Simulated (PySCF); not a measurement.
C₂H₈AlClS, singlet, at a GFN2-xTB geometry (such geometries of metal compounds can be far from the true shape); PySCF with CAMB3LYP/6-31G, polarisability.

PySCF was given this input:
```python
from pyscf import gto, scf, dft
from pyscf.prop import polarizability

mol = gto.Mole()
mol.atom = '''
    Al    0.46316001    0.45156766    0.18098517
    Cl    1.35528483   -0.57808423   -1.34875790
    C     0.85251787   -0.22134812    2.03162027
    H     0.85332703   -1.31298163    2.13973218
    H     0.19465043    0.17519756    2.81070503
    H     1.86238829    0.09418261    2.31418804
    C    -0.30110324    2.25724434   -0.17812650
    H    -0.92844014    2.63197724    0.63509684
    H    -0.91359875    2.28171906   -1.08686736
    H     0.48067650    3.00871753   -0.32782609
    S    -1.91294987   -0.78707190    0.08322969
    H    -1.27374471   -1.94059949    0.24549052
    H    -2.03747084   -0.60338746    1.39291995
'''
mol.basis = '6-31g'
mol.verbose = 4
mol.build()

mf = dft.RKS(mol)
mf.xc = 'camb3lyp'
mf.kernel()
alpha = mf.Polarizability().polarizability()[2, 2]
print('alpha_zz =', alpha)
```

Output, abridged:

```
site-packages/pyscf/prop/efg/rhf.py:45: UserWarning: Module EFG is under testing
  warnings.warn('Module EFG is under testing')
site-packages/pyscf/prop/efg/dhf.py:30: UserWarning: Module EFG is under testing
  warnings.warn('Module EFG is under testing')
site-packages/pyscf/prop/zfs/uhf.py:40: UserWarning: Module ZFS is under testing
  warnings.warn('Module ZFS is under testing')
site-packages/pyscf/prop/gtensor/uhf.py:43: UserWarning: Module g-tensor is under testing
  warnings.warn('Module g-tensor is under testing')
site-packages/pyscf/prop/gtensor/uks.py:41: UserWarning: Module g-tensor is under testing
  warnings.warn('Module g-tensor is under testing')
site-packages/pyscf/prop/hfc/uks.py:35: UserWarning: Module HFC is under testing
  warnings.warn('Module HFC is under testing')
site-packages/pyscf/prop/magnetizability/rhf.py:39: UserWarning: Module magnetizability is under testing
  warnings.warn('Module magnetizability is under testing')
site-packages/pyscf/prop/magnetizability/uhf.py:37: UserWarning: Module magnetizability is under testing
  warnings.warn('Module magnetizability is under testing')
site-packages/pyscf/prop/magnetizability/rks.py:37: UserWarning: Module magnetizability is under testing
  warnings.warn('Module magnetizability is under testing')
site-packages/pyscf/prop/magnetizability/uks.py:39: UserWarning: Module magnetizability is under testing
  warnings.warn('Module magnetizability is under testing')
site-packages/pyscf/prop/polarizability/uhf.py:34: UserWarning: Module polarizability is under testing
  warnings.warn('Module polarizability is under testing')
site-packages/pyscf/prop/polarizability/rks.py:29: UserWarning: Module polarizability is under testing
  warnings.warn('Module polarizability is under testing')
site-packages/pyscf/prop/polarizability/uks.py:29: UserWarning: Module polarizability is under testing
  warnings.warn('Module polarizability is under testing')
PySCF version 2.14.0

[INPUT] verbose = 4
[INPUT] num. atoms = 13
[INPUT] num. electrons = 66
[INPUT] charge = 0
[INPUT] spin (= nelec alpha-beta = 2S) = 0
[INPUT] symmetry False subgroup None
[INPUT] Mole.unit = angstrom
[INPUT] Symbol           X                Y                Z      unit          X                Y                Z       unit  Magmom
[INPUT]  1 Al     0.463160010000   0.451567660000   0.180985170000 AA    0.875245570751   0.853339204111   0.342012403908 Bohr   0.0
[INPUT]  2 Cl     1.355284830000  -0.578084230000  -1.348757900000 AA    2.561117149478  -1.092420871630  -2.548783039344 Bohr   0.0
[INPUT]  3 C      0.852517870000  -0.221348120000   2.031620270000 AA    1.611025290598  -0.418287324987   3.839205899415 Bohr   0.0
[INPUT]  4 H      0.853327030000  -1.312981630000   2.139732180000 AA    1.612554381389  -2.481175687285   4.043507800119 Bohr   0.0
[INPUT]  5 H      0.194650430000   0.175197560000   2.810705030000 AA    0.367836002729   0.331075406092   5.311462723637 Bohr   0.0
[INPUT]  6 H      1.862388290000   0.094182610000   2.314188040000 AA    3.519403805697   0.177979338597   4.373181596344 Bohr   0.0
[INPUT]  7 C     -0.301103240000   2.257244340000  -0.178126500000 AA   -0.569002658819   4.265573598825  -0.336610300527 Bohr   0.0
[INPUT]  8 H     -0.928440140000   2.631977240000   0.635096840000 AA   -1.754497587653   4.973716149689   1.200159090177 Bohr   0.0
[INPUT]  9 H     -0.913598750000   2.281719060000  -1.086867360000 AA   -1.726451425245   4.311824116600  -2.053881644129 Bohr   0.0
[INPUT] 10 H      0.480676500000   3.008717530000  -0.327826090000 AA    0.908346939514   5.685652117878  -0.619501526587 Bohr   0.0
[INPUT] 11 S     -1.912949870000  -0.787071900000   0.083229690000 AA   -3.614951344322  -1.487350331341   0.157281319532 Bohr   0.0
[INPUT] 12 H     -1.273744710000  -1.940599490000   0.245490520000 AA   -2.407028654514  -3.667201553571   0.463909848977 Bohr   0.0
[INPUT] 13 H     -2.037470840000  -0.603387460000   1.392919950000 AA   -3.850261874388  -1.140237046397   2.632237218943 Bohr   0.0

nuclear repulsion = 341.481183042828
number of shells = 47
number of NR pGTOs = 214
number of NR cGTOs = 73
basis = 6-31g
ecp = {}

******** <class 'pyscf.dft.rks.RKS'> ********
method = RKS
initial guess = minao
damping factor = 0
level_shift factor = 0
DIIS = <class 'pyscf.scf.diis.CDIIS'>
diis_start_cycle = 1
diis_space = 8
diis_damp = 0
SCF conv_tol = 1e-09
SCF conv_tol_grad = None
SCF max_cycles = 50
direct_scf = True
direct_scf_tol = 1e-13
XC library pyscf.dft.libxc version 7.1.2
    S. Lehtola, C. Steigemann, M. J. T. Oliveira, and M. A. L. Marques,  SoftwareX 7, 1–5 (2018)
XC functionals = camb3lyp
    T. Yanai, D. P. Tew, and N. C. Handy,  Chem. Phys. Lett. 393, 51 (2004)
radial grids:
    Treutler-Ahlrichs [JCP 102, 346 (1995); DOI:10.1063/1.469408] (M4) radial grids

becke partition: Becke, JCP 88, 2547 (1988); DOI:10.1063/1.454033
pruning grids: <function nwchem_prune>
grids dens level: 3
symmetrized grids: False
atomic radii adjust function: <function treutler_atomic_radii_adjust>
small_rho_cutoff = 0
Set gradient conv threshold to 3.16228e-05
Initial guess from minao.
tot grids = 163640
init E= -1181.88400155511
  HOMO = -0.318987634238847  LUMO = -0.00386936017466288  gap/eV = 8.57480
cycle= 1 E= -1181.68318640074  delta_E= 0.201  |g|= 0.471  |ddm|= 2.96
  HOMO = -0.273174596091447  LUMO = 0.0318816285346175  gap/eV = 8.30100
cycle= 2 E= -1181.72052631698  delta_E= -0.0373  |g|= 0.362  |ddm|= 1.02
  HOMO = -0.327759004327215  LUMO = 0.0391898746047941  gap/eV = 9.98519
cycle= 3 E= -1181.75654331278  delta_E= -0.036  |g|= 0.03  |ddm|= 0.368
  HOMO = -0.323610994101255  LUMO = 0.0458132759396486  gap/eV = 10.05255
cycle= 4 E= -1181.75679610396  delta_E= -0.000253  |g|= 0.0125  |ddm|= 0.0534
  HOMO = -0.324409635499758  LUMO = 0.0463865066436659  gap/eV = 10.08988
cycle= 5 E= -1181.7568466779  delta_E= -5.06e-05  |g|= 0.00185  |ddm|= 0.022
  HOMO = -0.324535021287347  LUMO = 0.0461240278120205  gap/eV = 10.08615
cycle= 6 E= -1181.7568482872  delta_E= -1.61e-06  |g|= 0.000312  |ddm|= 0.0053
  HOMO = -0.324522511644631  LUMO = 0.0461098348682929  gap/eV = 10.08542
cycle= 7 E= -1181.75684832686  delta_E= -3.97e-08  |g|= 0.000123  |ddm|= 0.000796
  HOMO = -0.324524346995125  LUMO = 0.0461235700501543  gap/eV = 10.08584
cycle= 8 E= -1181.75684833284  delta_E= -5.98e-09  |g|= 2.05e-05  |ddm|= 0.000282
  HOMO = -0.32452618573999  LUMO = 0.0461230961419286  gap/eV = 10.08588
cycle= 9 E= -1181.75684833304  delta_E= -2.05e-10  |g|= 1.15e-05  |ddm|= 6.64e-05
  HOMO = -0.324525844420529  LUMO = 0.0461226841648841  gap/eV = 10.08586
Extra cycle  E= -1181.75684833306  delta_E= -1.8e-11  |g|= 1.11e-05  |ddm|= 2.31e-05
converged SCF energy = -1181.75684833306
Isotropic polarizability 64.131922441
Polarizability anisotropy 3.34002276353
alpha_zz = 65.87403311226176
```
